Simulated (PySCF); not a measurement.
Heavy-atom effects in Mo(N2)(CO)5, C5MoN2O5

Cartesian coordinates in Å; atom numbers follow the order of the lines, from 1:
```xyz
13

Mo    0.0037   -0.0043    0.0134
N    -0.0167   -0.0186    2.1444
N    -0.0306   -0.0249    3.2506
C     0.0208    0.0115   -1.9878
O     0.0293    0.0211   -3.1334
C     2.0557   -0.0018    0.0066
O     3.1971   -0.0007   -0.0277
C    -2.0474   -0.0079   -0.0322
O    -3.1880   -0.0105   -0.0881
C     0.0003    2.0475    0.0060
O    -0.0028    3.1889   -0.0272
C     0.0050   -2.0559   -0.0259
O     0.0042   -3.1966   -0.0763
```

Level of theory for the GIAO shieldings: PBE0/pcSseg-1 (x2c-TZVPall-2c with s functions decontracted on Mo), gas phase, Gaussian nuclear model, PBE0-D3(BJ)/def2-SVP geometry (PySCF 2.14 with density-fitted X2C routines).

Equivalent atoms are averaged.

Isotropic shieldings, scalar-relativistic X2C:
```csv
atoms,σ (ppm)
Mo1,1036
O5,-91.9
O7/O9/O11/O13,-91.3
N2,-78.3
N3,-126.3
C4,-36.6
C6/C8/C10/C12,-31.2
```

**Question.** Give the shieldings of the two-component calculation and the changes.

**Answer.** 
```
        atoms  place against the nearest atom past Zn  spin change  σ, full (ppm)
          Mo1                                  itself         +446           1482
           O5                            2 bonds away         +1.2          -90.7
O7/O9/O11/O13                            2 bonds away         +0.8          -90.5
           N2                                  bonded         +8.0          -70.2
           N3                            2 bonds away         +0.2         -126.1
           C4                                  bonded         +5.3          -31.3
C6/C8/C10/C12                                  bonded         +4.0          -27.1
```

Spin change: spin–orbit X2C less spin-free X2C; at a heavy nucleus it also holds the spin-dependent field terms, which shield all compounds of the element alike (a few ppm at F already). Among H and C the largest spin change is at C4 (bonded): shielded by 5.3 ppm, so its chemical shift falls against a spin-free estimate.

**Question.** How much does spin–orbit coupling lower the total energy, and what happens to the HOMO–LUMO gap?

**Answer.** With screened-nuclear spin–orbit coupling the energy falls by 7.2 eV, nearly all of it in the cores of the heavy atoms; the gap goes from 4.99 to 4.95 eV.

Run times: of two timed runs behind this (inputs of 13 atoms), the shorter needed 3.5 min of wall time and the longer 15 min, on one thread of Arm Neoverse V1. The hosts were shared with other jobs.
